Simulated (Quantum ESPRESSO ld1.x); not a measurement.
Question: The protactinium ion Pa2+, configuration [Rn] 5f2 6d1. All-electron calculation, Dirac Kohn-Sham, exchange-only B88, spin-unpolarised, spherical densities, point nucleus; open shells fill j = l - 1/2 first. Program: ld1.x of Quantum ESPRESSO 7.5. Some entries of the table are withheld. Estimate them.

orbital  occ.  eigenvalue (hartree)  <r^2> (bohr^2)  r(max) (bohr)
1s1/2       2              -4145.86       0.0002695         0.0083
2s1/2       2              -771.357             (1)          0.049
2p1/2       2              -743.378        0.002750          0.036
2p3/2       4              -610.032        0.003917          0.044
3s1/2       2              -194.236         0.02575          0.139
3p1/2       2              -181.563         0.02317          0.129
3p3/2       4              -150.929         0.02931          0.147
3d3/2       4              -130.850         0.02203          0.113
3d5/2       6              -124.602         0.02367          0.117
4s1/2       2              -49.4025          0.1198          0.309
4p1/2       2              -43.7208          0.1198          0.306
4p3/2       4              -35.7792          0.1477          0.340
4d3/2       4              -26.7266          0.1477          0.329
4d5/2       6              -25.2628          0.1566          0.337
4f5/2       6                   (2)          0.1519          0.290
4f7/2       8                   (3)          0.1564          0.292
5s1/2       2              -11.1880          0.5209          0.645
5p1/2       2              -9.00685          0.5688          0.666
5p3/2       4              -7.15780          0.7025          0.739
5d3/2       4              -3.97700          0.9042          0.800
5d5/2       6              -3.70488          0.9632          0.826
6s1/2       2              -2.09056           2.557           1.39
6p1/2       2              -1.46903           3.229           1.52
6p3/2       4              -1.16851           4.170           1.71
7s1/2       0              -0.51256           14.85           3.30
5f5/2       2              -0.51247           2.987           1.10
6d3/2       1              -0.49235           9.063           2.32
5f7/2       0              -0.48647           3.187           1.13
6d5/2       0              -0.47012           9.792           2.41
7p1/2       0              -0.38094           20.95           3.90
7p3/2       0              -0.33839           25.81           4.40
7d3/2       0              -0.19713           54.84           6.56
7d5/2       0              -0.19274           57.31           6.72
6f5/2       0              -0.15625           57.84           6.35
6f7/2       0              -0.15528           58.81           6.46

Answer: 
(1) 2s1/2 <r^2> (bohr^2): 0.003980
(2) 4f5/2 eigenvalue (hartree): -13.3761
(3) 4f7/2 eigenvalue (hartree): -12.9988

The calculation behind this took 1.1 s (wall time) on one thread (processor not recorded).
